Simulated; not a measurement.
Gas-phase electronic energies from the program, PBE0-D4/def2-TZVP geometries. CBS: MP2 limit from def2 TZ/QZ plus the TZ coupled-cluster correction, frozen cores. Functionals use def2-TZVPP. B3LYP here is the variant with VWN-RPA as its local correlation; programs differ in this. Elements past krypton have def2 core potentials. For Sn outer-core shells are correlated without core-valence functions, which leaves a few kJ/mol of doubt a bond. Each species was taken in one conformer, which may not be the lowest.

Consider the substitution at a C–O bond: diethyl ether + `[SH][SnH3]` → `CC[S][SnH3]` + ethanol.

(1) Is it downhill or uphill in electronic energy at CCSD(T)/CBS, and by how much? (An estimate is asked.)

(2) What do these levels give: PBE-D4, ωB97X-V, ωB97M-V, B2PLYP, PBE, r2SCAN, PBE0, B3LYP, MP2/def2-TZVPP, SCS-MP2/def2-TZVPP, CCSD/def2-TZVPP, MP2/def2-QZVPP? (An estimate is asked.)

Largest T1 diagnostic among the species: 0.012.

Answers

(1) Computed: Downhill: ΔE = -21.3 kJ/mol.

(2) Computed: PBE-D4 -19.7, ωB97X-V -12.4, ωB97M-V -14.9, B2PLYP -13.4, PBE -16.4, r2SCAN -14.4, PBE0 -15.7, B3LYP -9.2, MP2/def2-TZVPP -22.8, SCS-MP2/def2-TZVPP -17.7, CCSD/def2-TZVPP -12.9, MP2/def2-QZVPP -26.3 kJ/mol.

In def2-TZVPP, CCSD(T) changes the Hartree–Fock value by −13.5 kJ/mol (the triples alone add −2.4 kJ/mol) and MP2 changes it by −21.1 kJ/mol. The D4 term adds −5.9 kJ/mol with B3LYP and −3.0 kJ/mol with PBE0; it sums over pairs of atoms, weighted by their polarisabilities, and B3LYP, whose exchange is more repulsive, gets the larger term.

Wall-clock times of runs on species here (6 to 15 atoms): PBE-D4/def2-TZVPP single point (4 runs), 0.9 to 3 s each; wB97X-V/def2-TZVPP single point (4 runs), 2.7 to 9.5 s each; PBE0-D4/def2-TZVP relaxation (4 runs), 5.5 to 32 s each; CCSD(T)/def2-TZVPP single point (4 runs), 7 s to 4.3 min each. They ran on 2 to 4 threads of Arm Neoverse V1 or Intel Xeon 6975P-C (where recorded). Some hosts were shared, and the program was a development build.
